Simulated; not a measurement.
An input meant for TeF₂ (charge 0, triplet; with a point charge).

```yaml
crystal:
  periodic: [true, true, true]
  atoms:
    - {symbol: Te, position_ang: [0.004674, -0.007487, -0.853383]}
    - {symbol: F, position_ang: [1.387508, -0.017822, 0.434488]}
    - {symbol: F, position_ang: [-1.392183, 0.025319, 0.418885]}
basis:
  gaussian: {orbitals: def2-SVPD, point_charges: [{charge: 1.00, position_ang: [4.505, -0.904, 0.166]}]}
magnetization: {spin_polarized: true, initial_magnetization: 2}
hamiltonian: {xc: {name: wB97M-V}}
scf: {omitted_lower_state_checks: [starts]}
output: {forces: true}
```

```sh
$ dft run in.yaml --threads 4 --pin off --events-out ev --progress --plain --max-ram 3916MiB
```

It prints (some lines left out):

```
Error: YAML parse error: error: line 2 column 3: crystal: missing field `lattice` (a structure is typed as `lattice` and `atoms`, a molecule's as `atoms` in Å alone, or read from a run's directory, `checkpoint`)
 --> <input>:2:3
1 | crystal:
2 |   periodic: [true, true, true]
3 |   atoms:
4 |     - {symbol: Te, position_ang: [0.004674, -0.007487, -0.853383]}
```

Problem. What is wrong with this run?

Solution. The species is marked periodic without a cell. The input was rejected before any iteration.

Timing: the calculation behind this (3 atoms in its input) lasted 0.05 s of wall time on 4 threads of Intel Xeon at 2.5 GHz. The host was shared, so the time is rough. The program was a development build.
